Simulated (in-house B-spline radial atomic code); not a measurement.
Configurations of the plutonium ion Pu⁶⁺, with energies counted from [Xe] 4f14 5d10 5f3 6s2 6p5. Level of theory: Dirac-Hartree-Fock, average of configuration, Fermi nucleus of rms radius 5.8948 fm; calculated with a radial B-spline atomic code at the basis-set limit. Energies include first-order Breit, QED and recoil terms.

Occupations are held fixed; configurations that lie above the ionisation limit could autoionise.

| configuration | E - E(ref) (eV) | highest orbital | its <r> (bohr) |
| --- | --- | --- | --- |
| [Xe] 4f14 5d10 5f3 6s2 6p4 6d1 | 32.858 | 6d5/2 | 2.064 |
| [Xe] 4f14 5d10 5f2 6s2 6p5 6g1 | 60.566 | 6g7/2 | 5.769 |
| [Xe] 4f14 5d10 5f2 6s2 6p5 10d1 | 67.924 | 10d5/2 | 11.59 |
| [Xe] 4f14 5d10 5f2 6s2 6p5 10g1 | 72.987 | 10g7/2 | 19.01 |
| [Xe] 4f14 5d10 5f3 6s2 6p4 7g1 | 80.667 | 7g7/2 | 8.468 |
| [Xe] 4f14 5d9 5f3 6s2 6p5 8g1 | 183.74 | 8g7/2 | 11.47 |
| [Xe] 4f14 5d9 5f3 6s2 6p5 10g1 | 187.71 | 10g7/2 | 18.96 |

(1) Order these further configurations by energy, lowest first.
A. [Xe] 4f14 5d9 5f3 6s2 6p5 6g1
B. [Xe] 4f14 5d9 5f3 6s2 6p5 10s1
C. [Xe] 4f14 5d9 5f3 5g1 6s2 6p5
D. [Xe] 4f14 5d10 5f2 6s2 6p5 10s1
E. [Xe] 4f14 5d10 5f3 6s2 6p4 7d1

(2) How far above the reference does [Xe] 4f14 5d10 5f2 6s2 6p5 7d1 lie?

(3) How far above the reference does [Xe] 4f14 5d9 5f3 6s2 6p5 7g1 lie?

(4) How far above the reference does [Xe] 4f14 5d9 5f3 6s2 6p5 8s1 lie?

Results:

(1) E (60.478 eV), D (64.31 eV), C (167.06 eV), A (175.26 eV), B (179.02 eV).

(2) 45.275 eV; its least bound orbital is 7d5/2 with <r> = 3.867 bohr.

(3) 180.38 eV; its least bound orbital is 7g7/2 with <r> = 8.381 bohr.

(4) 161.74 eV; its least bound orbital is 8s1/2 with <r> = 4.418 bohr.

Time and hardware: 16 timed runs behind this took 1.6 to 2.2 s of wall time each (median 1.7 s), on one thread (processor not recorded).
